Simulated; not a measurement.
Total energies of W(C6H5Cl)(CO)3 (C₉H₅ClO₃W) from the program at PBE0-D4/def2-TZVP, gas phase (1 Eh = 27.2114 eV = 2625.5 kJ/mol). The reference geometry is relaxed at r2SCAN-D4/def2-SVP.

```csv
atom,x (Å),y (Å),z (Å)
W1,-0.049,-0.632,-0.347
C2,-1.208,1.224,0.551
Cl3,-2.916,1.525,0.557
C4,-0.422,1.725,-0.523
C5,0.980,1.470,-0.510
C6,1.601,0.820,0.592
C7,0.782,0.307,1.636
C8,-0.623,0.543,1.656
H9,-0.897,2.260,-1.347
H10,1.590,1.818,-1.347
H11,2.678,0.650,0.600
H12,1.238,-0.246,2.460
H13,-1.250,0.187,2.475
C14,-1.789,-1.412,-0.917
O15,-2.835,-1.808,-1.219
C16,0.482,-2.443,0.280
O17,0.816,-3.474,0.694
C18,0.684,-1.136,-2.126
O19,1.139,-1.378,-3.165
```

```json
{"state": "charge 0 singlet", "geometry": "reference", "energy (Eh)": "-1098.49340"}
{"state": "charge 1 doublet", "geometry": "reference", "energy (Eh)": "-1098.21137"}
{"state": "charge 1 doublet", "geometry": "relaxed at r2SCAN-D4/def2-SVP", "energy (Eh)": "-1098.22294"}
{"state": "charge 0 triplet", "geometry": "relaxed at r2SCAN-D4/def2-SVP", "energy (Eh)": "-1098.41329"}
```

In the def2 sets W takes a core potential; there is no spin–orbit coupling. Single mean-field runs in def2-TZVP are fitted with def2-universal-jkfit.

Q: Work out the vertical ionisation energy to the doublet.

A: E(charge 1 doublet) − E(charge 0 singlet) = -1098.21137 − (-1098.49340) = 0.28203 Eh = 7.67 eV. For comparison, −ε of the highest occupied level is 6.21 eV at this level, 1.46 eV less.

Q: How much does the charge 1 doublet relax, and what is the adiabatic ionisation energy?

A: Relaxation: -1098.21137 − (-1098.22294) = 0.01157 Eh = 0.31 eV. Adiabatic ionisation energy: 0.27046 Eh = 7.36 eV, without zero-point energy. 

Q: Which of the charge 0 states is lowest, and how far above it are the others?

A: The singlet. triplet: -1098.41329 − (-1098.49340) = 0.08011 Eh = 210.3 kJ/mol. A quintet, which d6 allows, wasn't run and may lie lower.

Run times: 4 timed runs behind this (PBE0-D4/def2-TZVP single point; inputs of 19 atoms) took 7.5 to 14 s of wall time each, on one NVIDIA H100 GPU, with 2 threads of AMD EPYC 7R13. Launch command: `dft run in.yaml --threads 2 --pin off --events-out ev --progress --plain --max-ram 32768MiB --backend cuda --devices 0, --max-vram 18GiB`. The hosts and some GPUs were shared with other jobs. The program was a development build.
